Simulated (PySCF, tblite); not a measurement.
Isomers of C3H5F2OS2Si (doublet state). Calculated harmonic vibrations of the isolated species, GFN2-xTB (tblite), most abundant isotopes, no scaling. Errors from tens to a few hundred cm⁻¹ against measured bands are possible. Modes of hydrogen on silicon can be 10 to 20 % off. One conformer each. Open shells enter through the occupations alone, without spin polarisation, and single modes of such species can be off by tens of per cent.

Electronic energies: B3LYP/pcH-1 single points on the GFN2-xTB geometries (PySCF, gas phase).

```
                    SMILES  electronic energy, lowest = 0 (kJ/mol)
    FC(F)O[C@@H]1CS[SiH]S1                                     0.0
  F[C](F)O[C@H]1CS[SiH2]S1                                    84.6
FC(F)O[C@@H]1[CH]S[SiH2]S1                                    41.6
      FC(F)O[C]1CS[SiH2]S1                                    43.9
```

Problem. How do GFN2-xTB zero-point energies change the relative energies?

Solution. 
```csv
SMILES,ZPE (kJ/mol),of it from modes above 1550 cm⁻¹,electronic (kJ/mol),"with ZPE, lowest = 0 (kJ/mol)",lowest mode (cm⁻¹),rings
FC(F)O[C@@H]1CS[SiH]S1,214.7,84.2,0.0,0.0,38,1
FC(F)O[C@@H]1[CH]S[SiH2]S1,202.1,82.6,41.6,29.0,26,1
FC(F)O[C]1CS[SiH2]S1,203.3,81.8,43.9,32.4,27,1
F[C](F)O[C@H]1CS[SiH2]S1,202.8,81.9,84.6,72.7,22,1
```

The zero-point energies span 12.6 kJ/mol, from `FC(F)O[C@@H]1[CH]S[SiH2]S1` to `FC(F)O[C@@H]1CS[SiH]S1`. The order is unchanged.

Problem. And how do the electronic energies of GFN2-xTB itself compare?

Solution. `FC(F)O[C@@H]1CS[SiH]S1` 4.1; `FC(F)O[C@@H]1[CH]S[SiH2]S1` 3.7; `FC(F)O[C]1CS[SiH2]S1` 0.0; `F[C](F)O[C@H]1CS[SiH2]S1` 48.1 kJ/mol, lowest = 0. Against the energies above, taken from the same isomer `FC(F)O[C@@H]1CS[SiH]S1`, the largest difference is 48.0 kJ/mol.

Problem. What do entropy and thermal enthalpy add at 298.15 K and 1 bar (rigid rotor, harmonic oscillator, one conformer each)?

Solution. 
| SMILES | point group | symmetry number | S (J/(mol K)) | H − H(0) (kJ/mol) | ZPE + H − H(0) − TS (kJ/mol) |
| --- | --- | --- | --- | --- | --- |
| FC(F)O[C@@H]1CS[SiH]S1 | C1 | 1 | 438.4 | 29.46 | 113.5 |
| FC(F)O[C@@H]1[CH]S[SiH2]S1 | C1 | 1 | 443.2 | 30.52 | 100.4 |
| FC(F)O[C]1CS[SiH2]S1 | C1 | 1 | 450.2 | 30.93 | 100.0 |

S holds R ln(2S + 1) for the spin.

Not tabulated: `F[C](F)O[C@H]1CS[SiH2]S1` (lowest mode only 22 cm⁻¹).

Wall times with 14 atoms in the input: PySCF (4 runs), 2.4 to 3.3 min each. They ran on one thread of Arm Neoverse V1 or Intel Xeon at 2.7 GHz. The hosts were shared, so the times are rough.
